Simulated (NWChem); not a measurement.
```csv
,SMILES,formula,geometry optimised at
A,[OH][Al]([OH])[I],AlH2O2I,PBE-D3(BJ)/def2-SVP
B,CO[BH][GeH3],CH7BGeO,PBE0/def2-SVP
C,[SH][Pb][Cl],"PbHSCl, singlet",PBE-D3(BJ)/def2-SVP
D,Cl[Si@H](F)C,CH4ClFSi,PBE-D3(BJ)/def2-SVP
```

**Question.** Rank by vertical ionisation energy (ΔSCF), lowest first, as NWChem gives it at CAM-B3LYP/def2-SVP; def2 core potentials past Kr. Flexible species stand in one conformer each, which need not be the lowest.

**Answer.** C (9.44 eV), B (9.87 eV), A (10.28 eV), D (11.36 eV)
